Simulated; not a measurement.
Reactions of CH5AlOSe, SMILES `C[O][AlH][SeH]`.

Computed with an electronic-structure code on PBE0-D4/def2-TZVP structures; ΔE is electronic, products minus reactants. CBS: MP2 limit from def2 TZ/QZ plus the TZ coupled-cluster correction, frozen cores. This one scheme is used for every species. Functionals use def2-TZVPP. def2 core potentials past Kr. For Se, Sn outer-core shells are correlated without core-valence functions, which leaves a few kJ/mol of doubt a bond. Scalar relativity is left out up to krypton. One conformer a species, not always the lowest.

| reaction | CCSD(T)/CBS(def2) (kJ/mol) |
| --- | --- |
| `C[O][AlH][SeH]` + `OPO` → `OP(O)[SeH]` + `C[O][AlH2]` | 100 |
| `C[O][AlH][SeH]` + `CC#N` → `N#CC[SeH]` + `C[O][AlH2]` | 194 |
| `C[O][AlH][SeH]` + HCl → `C[O][AlH][Cl]` + H₂Se | -45 |
| `C[O][AlH][SeH]` + `[F][AlH2]` → `[F][AlH][SeH]` + `C[O][AlH2]` | ? |
| `C[O][AlH][SeH]` + `OC=S` → `OC(=S)[SeH]` + `C[O][AlH2]` | ? |
| `C[O][AlH][SeH]` + `BN` → `B[NH][AlH][O]C` + H₂Se | ? |
| `C[O][AlH][SeH]` + `C=CF` → `C=C(F)[SeH]` + `C[O][AlH2]` | 174 |
| `C[O][AlH][SeH]` + `N[SiH3]` → `N[SiH2][AlH][SeH]` + CH₃OH | 140 |
| `C[O][AlH][SeH]` + `[CH3][SnH3]` → `[CH3][SnH2][SeH]` + `C[O][AlH2]` | 39 |
| `C[O][AlH][SeH]` + BH₃ → `[BH2][AlH][O]C` + H₂Se | 156 |

Q: Fill in the missing values. (An estimate is asked.)

A: Computed: `C[O][AlH][SeH]` + `[F][AlH2]` → `[F][AlH][SeH]` + `C[O][AlH2]`: +1.8 kJ/mol; `C[O][AlH][SeH]` + `OC=S` → `OC(=S)[SeH]` + `C[O][AlH2]`: +135.2 kJ/mol; `C[O][AlH][SeH]` + `BN` → `B[NH][AlH][O]C` + H₂Se: +53.4 kJ/mol.

Largest T1 diagnostic: 0.018, for `OC=S`.

Wall times of runs on species here (2 to 12 atoms): PBE0-D4/def2-TZVPP single point (24 runs), 0.2 to 4.2 s each; PBE0-D4/def2-TZVP vibrational analysis (21 runs), 1.5 s to 2.2 min each. They ran on 2 to 4 threads of various AMD EPYC, Arm Neoverse and Intel Xeon processors (where recorded). Some hosts were shared, so the times are rough. The program was a development build.
